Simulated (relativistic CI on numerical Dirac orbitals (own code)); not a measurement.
**Lr91+: computed level list**

These numbers are calculated, not measured: Dirac-Coulomb-Breit CI, separate exchange-only KLI orbitals for each configuration, a model potential for QED, unscaled Slater integrals (own radial code, finite nucleus).

Configurations in the expansion (outside the closed core [Ne]): 3s², 3s3p, 3p², 3s3d, 3d², 3p3d, 3p4s, 3s4s, 3d4s, 3s4p, 3s4d, 3s4f, 3s5s, 3s5p, 4s², 3s5d, 3s5f, 3s5g, 3s6s, 3s6p, 3s6d. Levels of other configurations are missing.

| No. | Configuration | Term | J | E (Ry) | % | Next component (%) | Lifetime (s) |
| --- | --- | --- | --- | --- | --- | --- | --- |
| 1 | 3s² | ¹S | 0 | 0.000 | 99 |  |  |
| 2 | 3s3p | ³P° | 0 | 18.033 | 100 |  |  |
| 3 | 3s3p | ³P° | 1 | 19.946 | 69 | 31 ¹P° | 2.23e-11 |
| 4 | 3p² | ³P | 0 | 42.571 | 67 | 32 ¹S | 3.70e-12 |
| 5 | 3s3p | ³P° | 2 | 159.125 | 100 |  | 2.98e-11 |
| 6 | 3s3p | ¹P° | 1 | 163.313 | 68 | 31 ³P° | 1.38e-14 |
| 7 | 3p² | ¹D | 2 | 180.821 | 42 | 21 ³P | 2.81e-13 |
| 8 | 3p² | ³P | 1 | 181.854 | 98 | 2 3s3d ³D | 2.00e-14 |
| 9 | 3s3d | ³D | 1 | 182.963 | 98 | 2 3p² ³P | 2.23e-14 |
| 10 | 3s3d | ³D | 2 | 185.562 | 45 | 24 3p² ¹D | 1.11e-14 |
| 11 | 3p3d | ³F° | 2 | 202.088 | 75 | 20 ¹D° | 8.84e-12 |
| 12 | 3p3d | ³D° | 1 | 206.478 | 51 | 32 ¹P° | 1.86e-14 |
| 13 | 3s3d | ³D | 3 | 210.737 | 100 |  | 6.31e-13 |
| 14 | 3s3d | ¹D | 2 | 212.635 | 64 | 35 ³D | 3.68e-13 |
| 15 | 3p3d | ³P° | 2 | 232.326 | 48 | 35 ³D° | 5.88e-13 |
| 16 | 3p3d | ³F° | 3 | 232.773 | 47 | 31 ¹F° | 7.06e-13 |
| 17 | 3p² | ³P | 2 | 323.666 | 66 | 34 ¹D | 9.36e-15 |
| 18 | 3p² | ¹S | 0 | 325.932 | 67 | 33 ³P | 9.43e-15 |
| 19 | 3p3d | ³D° | 2 | 344.977 | 53 | 22 ¹D° | 1.07e-14 |
| 20 | 3p3d | ³F° | 3 | 346.011 | 52 | 38 ¹F° | 1.12e-14 |
| 21 | 3p3d | ³P° | 1 | 346.121 | 55 | 39 ³D° | 1.06e-14 |
| 22 | 3p3d | ³P° | 0 | 346.143 | 100 |  | 1.05e-14 |
| 23 | 3d² | ³F | 2 | 367.574 | 69 | 26 ¹D | 1.26e-14 |
| 24 | 3d² | ³P | 0 | 370.735 | 64 | 36 ¹S | 1.20e-14 |
| 25 | 3p3d | ³F° | 4 | 371.511 | 100 |  | 1.96e-14 |
| 26 | 3p3d | ¹D° | 2 | 372.787 | 45 | 43 ³P° | 1.82e-14 |
| 27 | 3p3d | ³D° | 3 | 374.695 | 68 | 30 ¹F° | 1.83e-14 |
| 28 | 3p3d | ¹P° | 1 | 376.179 | 62 | 28 ³P° | 1.74e-14 |
| 29 | 3d² | ³F | 3 | 394.917 | 100 |  | 2.45e-14 |
| 30 | 3d² | ³P | 2 | 396.208 | 50 | 26 ¹D | 2.35e-14 |

Energies count from the lowest computed level; ° marks odd parity; lifetimes are radiative, by E1, M1, E2, M2 decay to levels of this space only; some are left blank where a channel outside the calculation adds to the decay or the decay crosses a small, uncertain gap.

The mean weight of the leading LS term, summed over parents, in these 30 levels is 71 %, and that of the leading jj configuration (from the same eigenvectors) 97 %, so jj coupling describes them better and the LS labels are nominal.

At this charge energies of transitions that change n are usually good to better than 1 %, and those within a shell (Δn = 0) to a few per cent.

LS names give the leading component of a level, which can be under half, so a name can repeat, a term be missing and a line seem to break the LS rules.

Cost: the run behind this took 2.1 s of wall time on one thread (processor not recorded).
